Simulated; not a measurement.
The structure below was handed to an optimiser as a first guess. Ge3Se, start arrangement: planar ring, atoms in the order Ge-Ge-Ge-Se.

```xyz
4

Ge     1.7177     0.0000     0.0000
Ge     0.0000     1.7177     0.0000
Ge    -1.7177     0.0000     0.0000
Se     0.0000    -1.7177     0.0000
```
Charge 0, spin multiplicity 1.

The numbers are results of PBE0-D3(BJ)/def2-TZVP, restricted, not measurements.

After 7 energy evaluations the energy has fallen by 48.7 kcal/mol and the atoms rearrange to a network that is planar, 5 bonds (1 Ge with 2 neighbours, 2 Ge with 3 neighbours, 1 Se with 2 neighbours), SMILES [Ge]1=[Ge]2[Se][Ge]=12. Against the start: Newly counted as bonds: Ge1–Ge3 (3.44 → 2.55 Å). The end point (C2v): minimum.

Final geometry:
```xyz
4

Ge     1.2753    -0.0114     0.0000
Ge     0.0000     2.0381     0.0000
Ge    -1.2753    -0.0114     0.0000
Se     0.0000    -2.0153     0.0000
```

Another start of this set ends 6.76 kcal/mol lower at this level ([Ge]1=[Ge]2[Ge]=[Se@@]12; Cs). The multiplicity was held at 1; other spin states were not compared, and one may lie lower. Bonds are judged by distance (1.2 times the sum of covalent radii, 1.32 for bridging hydrogen, 1.5 where pieces are held stiffly; atoms across a flat four-ring of two O, N, S or halogen bridges, and doubly bridged s-block atoms, are not joined).
